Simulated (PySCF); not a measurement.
## NMR parameters of SnMeEt3

SnMeEt3, C7H18Sn, point group C1.

Bonds: Sn1-C2, Sn1-C6, Sn1-C13, Sn1-C20, C6-C7, C13-C14, C20-C21. C2 carries H3, H4, H5; C6 carries H8, H9; C7 carries H10, H11, H12; C13 carries H15, H16; C14 carries H17, H18, H19; C20 carries H22, H23; C21 carries H24, H25, H26.

GIAO calculations in PySCF 2.14 on the PBE0-D3(BJ)/def2-SVP structure: isolated species, scalar relativity only through the core potential, equivalent atoms averaged; basis pcSseg-1 (def2-TZVP on Sn).

(1) Give the isotropic shieldings (ppm) with B3LYP, PBE0.

(2) And the chemical shifts, against references computed in the same way?

(3) Which part of the shielding of C7/C14/C21 depends on the functional?

Answers

(1) 
```tsv
atoms	environment	B3LYP	PBE0
C7/C14/C21	carbon bonded to C, 3 H	166.6	172.5
C6/C13/C20	carbon bonded to C, Sn, 2 H	173.3	180.2
C2	carbon bonded to Sn, 3 H	195.6	200.8
H10/H11/H12/H17/H18/H19/H24/H25/H26	hydrogen on a carbon bonded to C	30.19	30.11
H8/H9/H15/H16/H22/H23	hydrogen on a carbon bonded to C, Sn	30.72	30.66
H3/H4/H5	hydrogen on a carbon bonded to Sn	31.43	31.34
HOMO–LUMO gap (eV)	–	7.33	7.86
```

(2) 
| atoms | nucleus, reference | B3LYP | PBE0 |
| --- | --- | --- | --- |
| C7/C14/C21 | 13C, TMS | 12.7 | 12.0 |
| C6/C13/C20 | 13C, TMS | 5.9 | 4.2 |
| C2 | 13C, TMS | -16.4 | -16.4 |
| H10/H11/H12/H17/H18/H19/H24/H25/H26 | 1H, TMS | 1.20 | 1.16 |
| H8/H9/H15/H16/H22/H23 | 1H, TMS | 0.66 | 0.61 |
| H3/H4/H5 | 1H, TMS | -0.04 | -0.07 |

(3) Diamagnetic: B3LYP 245, PBE0 246 ppm; paramagnetic: B3LYP -78, PBE0 -74 ppm. The diamagnetic part, set mainly by inner electrons, hardly moves; the paramagnetic part goes with low-lying magnetically allowed excitations and carries the spread.

Sn is described by an effective core potential, so it has no shielding of its own here; spin–orbit effects on the atoms bonded to it, which can be large, are absent, and the values of these neighbours are rough.

Wall-clock times with 26 atoms in the input: B3LYP/pcSseg-1 Sn:def2-TZVP NMR shielding, 2.7 min; PBE0/pcSseg-1 Sn:def2-TZVP NMR shielding, 3.6 min. They ran on one thread of Intel Xeon at 2.5 GHz. This isn't a like-for-like benchmark. The hosts were shared with other jobs, which can slow a run.
